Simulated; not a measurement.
`CB[SiH2]C` + NH₃ → `C[SiH2]BN` + CH₄  (ligand exchange at a B–C bond)

Gas-phase electronic energies from the program, PBE0-D4/def2-TZVP geometries. CCSD(T)/CBS adds triple-zeta CCSD(T) − MP2 to the extrapolated MP2 energy (def2 sets, frozen cores). This one scheme is used for every species. Functionals use def2-TZVPP. B3LYP here is the variant with VWN-RPA as its local correlation; programs differ in this. Each species was taken in one conformer, which may not be the lowest.

```
        level  ΔE (kcal/mol)  difference from CCSD(T)/CBS
       PBE-D4          -35.8                         -0.8
    r2SCAN-D4          -35.8                         -0.8
     B3LYP-D4          -36.3                         -1.3
       B2PLYP          -36.6                         -1.6
          PBE          -36.0                         -1.0
       r2SCAN          -35.9                         -0.9
        B3LYP          -36.7                         -1.7
HF/def2-QZVPP          -34.7                          0.3
 HF/CBS(def2)          -34.7                          0.3
MP2/CBS(def2)          -35.5                         -0.5
  CCSD(T)/CBS          -35.0                            0
```

Largest T1 diagnostic among the species: 0.012.

In def2-TZVPP, CCSD(T) changes the Hartree–Fock value by −0.8 kcal/mol (the triples alone add −0.4 kcal/mol) and MP2 changes it by −1.3 kcal/mol.

CCSD(T)/CBS has its own doubt, a few kJ/mol and more with outer-core shells, so smaller differences from it don't rank the levels.

Wall-clock times of runs on species here (4 to 13 atoms): PBE0-D4/def2-TZVPP single point (4 runs), 0.25 to 4.2 s each; CCSD(T)/def2-TZVPP single point (4 runs), 0.55 s to 10 min each. They ran on 2 to 4 threads of AMD EPYC 7R13 or Arm Neoverse V2 (where recorded). Some hosts were shared with other jobs. The program was a development build.
